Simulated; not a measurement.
Po+, 83 electrons, occupied as [Hg] 6p3.

Calculated with a radial shooting solver on a logarithmic mesh with Libxc functionals: scalar-relativistic Kohn-Sham, BLYP, spin-polarised, spherical densities, point nucleus; open shells are filled with parallel spins first (spin-orbit coupling, left out, can overturn this in heavy ions).

Energy parts (eV):
total: -603916.76
kinetic: 687858.78
electron-nucleus: -1511068.91
Hartree: 230277.96
exchange-correlation: -10984.59

Orbitals (lengths in bohr, moments of r in powers of bohr; <r^-3> diverges for s and p1/2):
| orbital | occ. | eigenvalue (eV) | <r^-3> | <r> |
|---|---|---|---|---|
| 1s up | 1 | -93307.37 | - | 0.01553 |
| 1s down | 1 | -93307.32 | - | 0.01553 |
| 2s up | 1 | -16846.94 | - | 0.06535 |
| 2s down | 1 | -16846.92 | - | 0.06535 |
| 2p up | 3 | -14367.46 | 32590 | 0.05967 |
| 2p down | 3 | -14367.42 | 32590 | 0.05967 |
| 3s up | 1 | -4094.760 | - | 0.1687 |
| 3s down | 1 | -4094.730 | - | 0.1687 |
| 3p up | 3 | -3389.183 | 7632 | 0.1711 |
| 3p down | 3 | -3389.149 | 7632 | 0.1711 |
| 3d up | 5 | -2692.675 | 911.4 | 0.1551 |
| 3d down | 5 | -2692.643 | 911.4 | 0.1551 |
| 4s up | 1 | -958.3658 | - | 0.3700 |
| 4s down | 1 | -958.3128 | - | 0.3700 |
| 4p up | 3 | -727.3270 | 1903 | 0.3954 |
| 4p down | 3 | -727.2710 | 1903 | 0.3954 |
| 4d up | 5 | -467.0448 | 202.3 | 0.4144 |
| 4d down | 5 | -466.9820 | 202.3 | 0.4143 |
| 4f up | 7 | -181.3036 | 42.12 | 0.4291 |
| 4f down | 7 | -181.2328 | 42.12 | 0.4290 |
| 5s up | 1 | -180.1899 | - | 0.8088 |
| 5s down | 1 | -180.0389 | - | 0.8088 |
| 5p up | 3 | -114.3907 | 376.0 | 0.9209 |
| 5p down | 3 | -114.2414 | 376.1 | 0.9202 |
| 5d up | 5 | -41.4881 | 27.41 | 1.177 |
| 5d down | 5 | -41.1466 | 27.72 | 1.169 |
| 6s up | 1 | -25.3899 | - | 2.022 |
| 6s down | 1 | -23.9293 | - | 2.009 |
| 6p up | 3 | -13.4572 | 38.23 | 2.611 |
| 6p down | 0 | -11.8739 | 37.54 | 2.663 |
| 7s up | 0 | -5.2472 | - | 5.205 |

The highest occupied level is 6p up at -13.457 eV. For comparison, the ionisation energy in NIST's Atomic Spectra Database is 19 eV (semi-empirical). In exact Kohn-Sham theory the highest level is minus the ionisation energy, but local and semilocal functionals leave it too shallow, through self-interaction and a potential that decays too fast; potentials with the right tail come closer. Spin moment in Bohr magnetons: 3. Summed over all electrons, <r^2> = 62.34 bohr^2, which gives a Langevin (diamagnetic) susceptibility term of -49.4 x 10^-6 cm^3/mol.

Time and hardware: the calculation behind this took 0.38 s of wall time on one thread (processor not recorded).
